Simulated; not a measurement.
Cl3+, 14 electrons, occupied as [Ne] 3s2 3p2 (the NIST ground configuration). All-electron calculation, scalar-relativistic Kohn-Sham, TASK exchange with Perdew-Wang LDA correlation, spin-polarised, spherical densities, finite nucleus; open shells are filled with parallel spins first; meta-GGA in the generalised Kohn-Sham scheme; Fermi nuclear charge, rms radius 3.3654 fm. Program: a radial shooting solver on a logarithmic mesh with Libxc functionals.

Normalised radial functions P(r) = r R(r), r in bohr:

r,2p down,3s up,3p up
0.009901,0.0146,0.1148,0.0050
0.01116,0.0183,0.1264,0.0063
0.01259,0.0229,0.1388,0.0079
0.01419,0.0286,0.1519,0.0098
0.016,0.0358,0.1656,0.0123
0.01804,0.0446,0.1797,0.0153
0.02034,0.0556,0.1940,0.0190
0.02293,0.0690,0.2081,0.0236
0.02586,0.0855,0.2217,0.0293
0.02939,0.1071,0.2351,0.0367
0.03314,0.1318,0.2459,0.0451
0.03736,0.1616,0.2542,0.0553
0.04212,0.1974,0.2592,0.0675
0.0475,0.2400,0.2598,0.0820
0.05355,0.2904,0.2549,0.0992
0.06038,0.3493,0.2434,0.1191
0.06808,0.4174,0.2241,0.1421
0.07676,0.4953,0.1959,0.1682
0.08654,0.5827,0.1579,0.1973
0.09758,0.6793,0.1099,0.2291
0.11,0.7839,0.0518,0.2631
0.124,0.8952,-0.0158,0.2985
0.141,1.0186,-0.0966,0.3364
0.159,1.1347,-0.1775,0.3702
0.1792,1.2460,-0.2591,0.3999
0.2021,1.3466,-0.3363,0.4226
0.2278,1.4299,-0.4026,0.4351
0.2569,1.4893,-0.4511,0.4337
0.2896,1.5183,-0.4747,0.4149
0.3266,1.5121,-0.4669,0.3756
0.3682,1.4678,-0.4225,0.3135
0.4151,1.3855,-0.3391,0.2275
0.4681,1.2680,-0.2178,0.1187
0.5278,1.1216,-0.0639,-0.0096
0.595,0.9554,0.1127,-0.1517
0.6763,0.7687,0.3150,-0.3130
0.7625,0.5974,0.5073,-0.4685
0.8597,0.4408,0.6842,-0.6166
0.9694,0.3078,0.8251,-0.7423
1.093,0.2039,0.9155,-0.8338
1.232,0.1290,0.9473,-0.8831
1.389,0.0753,0.9182,-0.8844
1.567,0.0397,0.8348,-0.8375
1.766,0.0197,0.7113,-0.7485
1.991,0.0093,0.5665,-0.6288
2.245,0.0041,0.4197,-0.4937
2.532,0.0016,0.2873,-0.3600
2.877,0.0005,0.1734,-0.2352
3.244,0.0001,0.0971,-0.1448
3.658,0.0000,0.0485,-0.0816
4.124,0.0000,0.0215,-0.0416
4.65,0.0000,0.0084,-0.0190
5.243,0.0000,0.0028,-0.0076
5.911,0.0000,0.0008,-0.0026

2p down: eigenvalue -241.16 eV, 0 radial nodes, <r> = 0.404 bohr, 90 % of the charge inside 0.669 bohr. 3s up: eigenvalue -61.963 eV, 2 radial nodes at r = 0.121, 0.552 bohr, <r> = 1.40 bohr, 90 % of the charge inside 2.08 bohr. 3p up: eigenvalue -47.151 eV, 1 radial node at r = 0.523 bohr, <r> = 1.51 bohr, 90 % of the charge inside 2.26 bohr.

Empty levels of this run are not shown, since the potential may be unsettled where no density lies.

Cost: the calculation behind this needed 0.14 s on one thread (processor not recorded).
